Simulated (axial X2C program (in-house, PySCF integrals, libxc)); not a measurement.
**Photoelectron levels of RgBr by EOM-IP-CCSD**

Computed with an in-house all-electron X2C program for linear molecules (integrals from PySCF): two-component X2C with atomic mean-field Coulomb and Gaunt terms, Gaussian nuclei, basis Rg dyall-cv3z, Br dyall-cv3z with contracted cores.

R = 2.154 Å (0.920 times 2.341 Å, the PBE0 minimum at charge 0 for the lowest determinant).

Vertical ionisation energies of RgBr to the states of RgBr⁺:

```csv
Ω of RgBr⁺,vertical IE (eV),above lowest (cm⁻¹),ionised spinor,one-hole weight
3/2,9.623,0,"42% Br pπ, 40% Rg dπ, 6% Rg dδ",0.95
1/2,10.412,6358,"41% Br pπ, 29% Rg dπ, 9% Rg sσ",0.95
5/2,10.654,8315,100% Rg dδ,0.94
```

Task: Take the first Ω = 1/2 and Ω = 3/2 rows of π character: how far apart are they, and which lies lower?

Result: E(3/2) − E(1/2) = 0 − 6358 = -6358 cm⁻¹ at EOM-IP-CCSD: inverted, Ω = 3/2 lower. Splittings at this level can be off by ten to twenty per cent.

This point took 37 s on 1 thread of Arm Neoverse N1 (shared host).

Reference electrons by ω block (each with its −ω partner): 1/2: 40, 3/2: 22, 5/2: 9, 7/2: 2. 18 electrons of RgBr correlated (inner shells frozen), 90 natural virtual spinors (a truncated set); levels can be off by some tenths of an eV. Roots sought by Ω: (1/2: 4, 3/2: 3, 5/2: 1); rows need 60 % one-particle weight and stop where some Ω has no more roots. Missing are any skipped roots, higher Ω and states of a further excitation; these come out far too high here and may in truth be low or lowest. T1 of the reference 0.018 (Lee–Taylor). Number of frozen shells: Rg 6 s, 5 p, 3 d, 2 f; Br 3 s, 2 p, 1 d.
